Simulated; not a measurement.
Species: the bohrium ion Bh2+. Configuration: [Rn] 5f14 6d4 7s1. All-electron calculation, scalar-relativistic Kohn-Sham, Slater X-alpha with alpha = 0.987, spin-polarised, spherical densities, finite nucleus; open shells are filled with parallel spins first (spin-orbit coupling, left out, can overturn this in heavy ions); Fermi nuclear charge, rms radius 5.97 fm (estimated from 0.836 A^(1/3) + 0.57 fm). Program: a radial shooting solver on a logarithmic mesh with Libxc functionals.

Unscreened Slater integrals over Kohn-Sham orbitals (eV). They are taken over the spin-up orbitals.

F0(7s,7s): 10.102
F0(7s,6d): 11.179
G2(7s,6d): 4.0795
F0(7s,5f): 12.769
G3(7s,5f): 0.65089
F0(7s,6p): 12.082
G1(7s,6p): 1.5026
F0(6d,6d): 13.206
F2(6d,6d): 7.1116
F4(6d,6d): 4.7761
F0(6d,5f): 16.420
F2(6d,5f): 4.8999
F4(6d,5f): 2.4477
G1(6d,5f): 1.8557
G3(6d,5f): 1.5985
G5(6d,5f): 1.2683
F0(6d,6p): 15.142
F2(6d,6p): 7.4205
G1(6d,6p): 8.2765
G3(6d,6p): 5.2152
F0(5f,5f): 30.364
F2(5f,5f): 15.369
F4(5f,5f): 10.188
F6(5f,5f): 7.5458
F0(5f,6p): 21.918
F2(5f,6p): 8.9577
G2(5f,6p): 4.6638
G4(5f,6p): 3.6365
F0(6p,6p): 18.761
F2(6p,6p): 10.293

Derived for the open shells (J is the average intra-shell exchange parameter used in DFT+U). 6d: Racah B = F2/49 - 5 F4/441 = 0.09098 eV, C = 35 F4/441 = 0.3791 eV, C/B = 4.17, F4/F2 = 0.672, J = (F2 + F4)/14 = 0.8491 eV.

Time and hardware: the run behind this took 0.44 s on one thread (processor not recorded).
